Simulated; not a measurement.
**Abstraction of F: C2H3FSn + C2HF2 → C2H3Sn + C2HF3**

Species: C2H3FSn `C#[C][SnH2][F]`, singlet; C2HF2 `F/[C]=C\F`, doublet; C2H3Sn `C#[C][SnH2]`, doublet; C2HF3 (trifluoroethylene) `FC=C(F)F`, singlet. A radical takes F: the energy is the difference in strength between the Sn–F bond broken and the C–F bond made.

Shapes, held fixed at every level: PBE0-D4/def2-TZVP. Programs: an electronic-structure code. The zero-point and thermal change to 298 K, harmonic and unscaled (PBE0-D4/def2-TZVP), is +2.3 kJ/mol.

| level | kind | ΔH(298 K) (kJ/mol) |
| --- | --- | --- |
| HF/def2-TZVPP | Hartree–Fock | -12.8 |
| PBE-D4/def2-TZVPP | GGA | -53.8 |
| r2SCAN-D4/def2-TZVPP | meta-GGA | -42.5 |
| PBE0-D4/def2-TZVPP | global hybrid | -54.9 |
| r2SCAN0-D4/def2-TZVPP | global hybrid | -46.0 |
| wB97M-V/def2-TZVPP | range-separated hybrid | -54.5 |
| B2PLYP/def2-TZVPP | double hybrid | -42.4 |

B2PLYP/def2-TZVPP gives ΔH(298 K) = -42.4 kJ/mol; the levels span -54.9 to -12.8. The median of the levels is -46.0. No measured value is set beside it here. Spin contamination: C2HF2 (⟨S²⟩ up to 0.94). Open shells run unrestricted. For atoms past krypton def2 sets carry core potentials with scalar relativity. Outer-core shells of Sn are correlated, in sets that cover them unevenly.

Run times: 32 timed runs behind this (inputs of 5 to 7 atoms) took 1.2 s to 3.2 min of wall time each (median 6.5 s), on 2 threads (processor not recorded). For example: PBE-D4/def2-TZVPP single point (4 runs), 1.2 to 4.1 s each; PBE0-D4/def2-TZVP vibrational analysis (4 runs), 42 s to 3.2 min each. The times give a sense of scale, and aren't a controlled comparison. The program was a development build.
